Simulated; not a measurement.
A set of 12 reactions (group exchange), with CCSD(T)/CBS values in kJ/mol:

```tsv
reaction	ΔE
`C#[C][GeH2][CH3]` + `[Cl][SnH3]` → `C#[C][SnH2][Cl]` + `[CH3][GeH3]`	2.2
`[Cl][InH][SeH]` + `C=CCCCCCC` → `[CH3][In]([Cl])[SeH]` + `C=CCCCCC`	-37.8
`FCCBS` + `C[S][AlH2]` → `[AlH2][S]BS` + `CCCF`	-78.7
`[OH][Hf]([OH])([OH])[Cl]` + `CN=C(F)F` → `[OH][Hf]([OH])([F])[Cl]` + `C/N=C(/O)F`	-81.4
`N[CH2][Zn][SiH3]` + `B1N[SiH2]1` → `[SiH3][SiH]1BN1` + `N[CH2][ZnH]`	14.4
`CCCCO` + `CCl` → `OCCCCl` + `CC`	-7.7
`[SiH3]B1C[SiH2]1` + `C=CCCF` → `C=CB1C[SiH2]1` + `FCC[SiH3]`	-40.6
`B[Se]C=O` + `C=C(O)[SiH3]` → `C=C(O)[SiH2]C=O` + `B[SeH]`	11.5
`C[BH][ZnH]` + `BC` → `CBBC` + `[ZnH2]`	-15.7
`C#C[SiH](O)[AlH][CH3]` + `C=O` → `C#C[SiH2]O` + `[CH3][AlH][CH]=O`	10.6
`S=C=[N][GeH3]` + `C=C(C)C=O` → `C=[C]([GeH3])C=O` + `CN=C=S`	91.5
`CC(C)[Si]C(C)C` + `OI` → `CC(C)[Si]O` + `CC(C)I`	-275.3
```

Computed with an electronic-structure code on PBE0-D4/def2-TZVP structures; ΔE is electronic, products minus reactants. CCSD(T)/CBS is the MP2 limit (def2-TZVPP, def2-QZVPP) plus CCSD(T) − MP2 in def2-TZVPP, frozen cores. This one scheme is used for every species. Functionals use def2-TZVPP. B3LYP here is the variant with VWN-RPA as its local correlation; programs differ in this. Elements past krypton have def2 core potentials. For Ge, Hf, I, In, Se, Sn outer-core shells are correlated without core-valence functions, which leaves a few kJ/mol of doubt a bond. Scalar relativity is left out up to krypton. Each species was taken in one conformer, which may not be the lowest.

(1) Give the mean, mean absolute and largest difference (level minus CCSD(T)/CBS, kJ/mol) for: PBE-D4, PBE0-D4, B3LYP-D4, ωB97X-V, PBE, r2SCAN, PBE0, B3LYP, HF/def2-TZVPP, SCS-MP2/def2-TZVPP, CCSD(T)/def2-TZVPP, HF/def2-QZVPP, HF/CBS(def2), CCSD/CBS(def2). (Estimate.)

The largest T1 diagnostic in the set is 0.016, for `[ZnH2]` (customary mark 0.02).

CCSD(T)/CBS is a level of theory with its own doubt, and the functionals carry their triple-zeta basis error, so these figures describe this set and don't rank the functionals.

## Answers

(1) The program gave:
```json
{"level": "PBE-D4", "mean": "2.3", "mean absolute": "6.2", "largest": "16.7"}
{"level": "PBE0-D4", "mean": "1.3", "mean absolute": "4.6", "largest": "11.3"}
{"level": "B3LYP-D4", "mean": "0.5", "mean absolute": "3.2", "largest": "7.7"}
{"level": "ωB97X-V", "mean": "0.5", "mean absolute": "3.2", "largest": "7.0"}
{"level": "PBE", "mean": "2.5", "mean absolute": "6.0", "largest": "12.2"}
{"level": "r2SCAN", "mean": "0.2", "mean absolute": "3.4", "largest": "11.4"}
{"level": "PBE0", "mean": "1.4", "mean absolute": "3.8", "largest": "8.2"}
{"level": "B3LYP", "mean": "1.0", "mean absolute": "3.3", "largest": "5.7"}
{"level": "HF/def2-TZVPP", "mean": "-0.9", "mean absolute": "8.2", "largest": "-21.1"}
{"level": "SCS-MP2/def2-TZVPP", "mean": "-0.9", "mean absolute": "2.6", "largest": "-8.1"}
{"level": "CCSD(T)/def2-TZVPP", "mean": "0.2", "mean absolute": "1.4", "largest": "-3.7"}
{"level": "HF/def2-QZVPP", "mean": "-0.6", "mean absolute": "8.2", "largest": "-18.1"}
{"level": "HF/CBS(def2)", "mean": "-0.6", "mean absolute": "8.2", "largest": "-17.7"}
{"level": "CCSD/CBS(def2)", "mean": "-0.1", "mean absolute": "1.5", "largest": "-4.7"}
```

Wall times of runs on species here (3 to 24 atoms): PBE-D4/def2-TZVPP single point (48 runs), 0.4 to 11 s each on 2 to 4 threads, plus one NVIDIA H100 GPU for 3 of the runs; B3LYP-D4/def2-TZVPP single point (48 runs), 0.5 to 13 s each on 2 to 4 threads, plus one NVIDIA H100 GPU for 3 of the runs; wB97X-V/def2-TZVPP single point (48 runs), 0.95 to 21 s each on 2 to 4 threads, plus one NVIDIA H100 GPU for 3 of the runs; MP2/def2-QZVPP single point (35 runs), 4.4 to 39 s each on 2 to 4 threads, plus one NVIDIA H100 GPU for 3 of the runs; PBE0-D4/def2-TZVP relaxation (48 runs), 2.6 s to 1.8 min each on 2 to 4 threads, plus one NVIDIA H100 GPU for 3 of the runs; PBE0-D4/def2-TZVP vibrational analysis (39 runs), 4 s to 3.7 min each on 2 to 4 threads. They ran on various AMD EPYC, Arm Neoverse and Intel Xeon processors (where recorded). Some hosts and some GPUs were shared, so the times are rough. The program was a development build.
